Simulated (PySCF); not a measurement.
BeF₂, charge -1, doublet, at a GFN2-xTB geometry (such geometries of metal compounds can be far from the true shape) (a state made from the parent by changing its charge; the spin is typed, not shown lowest).

PySCF was given this input:
```python
from pyscf import gto, scf, solvent

mol = gto.Mole()
mol.atom = '''
    Be    0.16083742   -0.61394482    0.36901490
    F     1.18939795    0.12779708   -0.63035450
    F    -1.26088124    0.14506728    0.46634788
'''
mol.basis = '6-31g'
mol.charge = -1
mol.spin = 1
mol.verbose = 4
mol.build()

mf = scf.UHF(mol)
mf = mf.PCM()
mf.with_solvent.method = 'IEF-PCM'
mf.with_solvent.eps = 8.93
mf.with_solvent.r_probe = 0.5
mf.kernel()
```

What does this run give for the <S^2>, total energy, Mulliken (on the basis functions themselves) charges in atom order?


- <S^2>: 0.751
- total energy: -213.668524 Ha
- Mulliken (on the basis functions themselves) charges in atom order: Be1 0.35, F2 -0.68, F3 -0.68

These values belong to the state on which the SCF converged, which isn't shown to be the lowest.
